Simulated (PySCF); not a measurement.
**Ionisation energy of Po⁵⁷⁺ by level of theory**

Po⁵⁷⁺ [Ar] 3d9 (2D) → Po⁵⁸⁺ [Ar] 3d8 (3F), as a difference of total energies. Computed with PySCF 2.14 in an even-tempered Gaussian basis (17 s from 15 bohr⁻², ratio 2.5; 13 p from 19 bohr⁻², ratio 2.5; 7 d from 19 bohr⁻², ratio 2.5; 4 f from 79 bohr⁻², ratio 2.7; 3 g from 120 bohr⁻², ratio 2.7), with the spin-free X2C one-electron Hamiltonian (Gaussian nucleus). Correlated levels: outer shells: [Ne] frozen; virtual orbitals above 40 to 60 times the deepest correlated orbital energy dropped. The calculations carry no spin-orbit coupling.

```tsv
method	ionisation energy (eV)
UHF	5981.5
LDA	5980.9
PBE	5979.5
PBE0	5980.7
r2SCAN	5979.3
B3LYP	5980.6
r2SCANh	5979.7
MP2 (outer shells)	5983.3
SCS-MP2 (outer shells)	5983.1
```

Spin-orbit coupling is strong in these open shells (close to jj coupling). The scalar numbers leave it out and a first-order estimate fails, so it can dominate the gap to the real levels.

Breit and QED terms and the two-electron picture change are absent.

For comparison: 5930 ± 6 eV (theoretical estimate listed by NIST; NIST Atomic Spectra Database, ionization energies).
